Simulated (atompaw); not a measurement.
## What the settings do to the PAW (atompaw) potential of W (Z = 74)

Base potential:

| Quantity | Value |
| --- | --- |
| Element | tungsten (W) |
| Generator | atompaw 4.2.0.5 |
| Type | PAW |
| Functional | LDA (PW92) |
| Relativity | scalar-relativistic |
| Frozen core | [Xe] 4f14 |
| Valence charge | 6 |
| Reference configuration | 5d4 6s2 6p0 |
| Partial waves | 6s (bound): rc 2.85 bohr; 6s channel at 0.05 Ry: rc 2.85 bohr; 6p (bound, empty): rc 2.85 bohr; 6p channel at 1.05 Ry: rc 2.85 bohr; 5d (bound): rc 2.70 bohr; 5d channel at 0.7 Ry: rc 2.70 bohr; 5f channel at -0.05 Ry: rc 2.85 bohr; 5f channel at 1.05 Ry: rc 2.40 bohr |
| Local potential | ultrasoft scheme with l = 4 at 1 Ry, radius 2.50 bohr |
| Core correction | smooth core density matched at 2.50 bohr |
| Augmentation charge | besselshape compensation charge, radius 2.10 bohr; PAW radius 2.85 bohr; waves and projectors: custom rrkj gramschmidtortho |

All-electron outer shells of the reference configuration (LDA (PW92), scalar-relativistic, ld1.x):

```json
{"shell": "5p", "level (eV)": "-43.39", "outermost node (bohr)": "0.57", "outermost maximum (bohr)": "1.09"}
{"shell": "4f", "level (eV)": "-33.46", "outermost node (bohr)": "–", "outermost maximum (bohr)": "0.43"}
{"shell": "6s", "level (eV)": "-5.90", "outermost node (bohr)": "1.28", "outermost maximum (bohr)": "2.64"}
{"shell": "5d", "level (eV)": "-4.68", "outermost node (bohr)": "0.63", "outermost maximum (bohr)": "1.50"}
{"shell": "6p", "level (eV)": "-1.46", "outermost node (bohr)": "1.54", "outermost maximum (bohr)": "3.75"}
```

Cutoffs, loose and tight: the cutoffs (Ry, on a coarse ladder) from which the occupation-weighted sum of valence levels, in a spherical-Bessel basis at the reference potential, stays within 10 and 1 mRy of its value at 400 Ry. They see the waves, projectors and local potential, not the compensation charge or the core. A dash means not determined.

A true bound ghost makes a file unfit for plane-wave use even where its test errors are small: the radial tests pick states by their node count and pass the ghost by.

| change | outcome | cutoff, loose | cutoff, tight | bound ghosts |
| --- | --- | --- | --- | --- |
| base | generated | 12 Ry | 18 Ry | none |
| core correction smooth core density matched at 2.10 bohr | generated | 12 Ry | 18 Ry | none |
| augmentation besselshape compensation charge, radius 1.92 bohr; PAW radius 2.85 bohr; waves and projectors: custom rrkj gramschmidtortho | generated | 12 Ry | 18 Ry | none |
| wave 6p channel at 1.05 Ry: rc 2.85 bohr becomes 6p channel at 1.05 Ry: rc 1.98 bohr | failed: atompaw: The overlap operator has at least one negative eigenvalue! | – | – | – |
| local potential troulliermartins scheme with l = 4 at 1 Ry, radius 2.50 bohr | failed: atompaw: The overlap operator has at least one negative eigenvalue! | – | – | – |
| local potential ultrasoft scheme with l = 4 at 1 Ry, radius 1.48 bohr | failed: atompaw: The overlap operator has at least one negative eigenvalue! | – | – | – |
| waves 6s (bound); 6s channel at 0.05 Ry; 6p (bound); 6p channel at 1.05 Ry; 5d (bound); 5d channel at 0.7 Ry; 5f channel at -0.05 Ry; 5f channel at 1.05 Ry; augmentation besselshape compensation charge, radius 2.10 bohr; PAW radius 2.85 bohr; waves and projectors: bloechl | failed: atompaw: The overlap operator has at least one negative eigenvalue! | – | – | – |

What comes out with this change to the base: wave 6p channel at 1.05 Ry: rc 2.85 bohr becomes 6p channel at -0.2 Ry: rc 2.85 bohr?

outcome: generated; cutoff, loose: 12 Ry; cutoff, tight: 18 Ry; bound ghosts: p.

Timing: 8 timed runs behind this (4 unconverged or failed) lasted 12 to 15 s of wall time each (median 13 s), on one thread (processor not recorded).
